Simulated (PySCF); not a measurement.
Nd(II) with different ligands

Computed with PySCF 2.14.0, PBE0, def2-SVP on the ligands, density fitting, scalar-relativistic core potentials, no spin-orbit coupling, vacuum. The metal has lcecp-0-SVP with ECP50. Each complex is relaxed within the symmetry of a template of the same shape. Distances are means of the shortest metal–ligand contacts, charges and spins Mulliken's; removal energies are rigid, with the ligand's formal charge and no counterpoise, so too large; for an anion taken off a cation in vacuum most of it is the attraction of opposite charges, and multiply charged cations can part far more cheaply with an electron moved from ligand to metal. lcecp potentials hold a fixed number of 4f electrons in the core, out of states, spins and gaps. Ligands: NCS thiocyanate bound by N.

```csv
complex,point group,M–first ligand (Å),charge on M (e),dipole (D),removal of one first-named ligand (eV),"strongest infrared band, degenerate modes summed (cm⁻¹)",unstable modes (below −25 cm⁻¹)
Nd(CH3)2,C2v,2.576,0.81,6.32,7.92,–,2 (soft)
Nd(SH)2,C2v,2.780,0.72,8.55,7.49,270,0
```

Problem. Order these by the energy to remove one first-named ligand, lowest first.
A. Nd(OCH3)2
B. NdI2
C. Nd(BH4)2
D. Nd(NCS)2
E. Nd(OH)2

Solution. B (6.39), D (6.58), C (6.94), A (8.39), E (9.56).

Problem. What else do they give?

Solution. 
```tsv
complex	point group	M–first ligand (Å)	charge on M (e)	dipole (D)	removal of one first-named ligand (eV)	strongest infrared band, degenerate modes summed (cm⁻¹)	unstable modes (below −25 cm⁻¹)
Nd(OCH3)2	C2v	2.207	0.97	4.88	8.39	–	2 (soft)
Nd(BH4)2	C2	2.481	0.82	0.65	6.94	–	not given
Nd(NCS)2	C2v	2.387	1.15	8.40	6.58	2101	0
Nd(OH)2	C2v	2.198	0.87	3.47	9.56	432	0
NdI2	C2v	3.051	0.83	5.13	6.39	176	0
```

Members with unstable modes aren't minima as they stand: saddle points kept by symmetry or, where the modes are soft, flat surfaces and noise. One start shape was tried for each, so a minimum needn't be the lowest isomer. Oxidation states forced by the potential, rare, strongly oxidising or of another configuration in reality: Nd(CH3)2, Nd(OCH3)2, Nd(SH)2, Nd(BH4)2, Nd(NCS)2, Nd(OH)2, NdI2.

Run times: 27 timed runs behind this (inputs of 3 to 11 atoms) needed 0.4 s to 2.8 min of wall time each (median 26 s), on 2 threads of various Arm Neoverse and Intel Xeon processors. The hosts were shared with other jobs, which can slow a run.
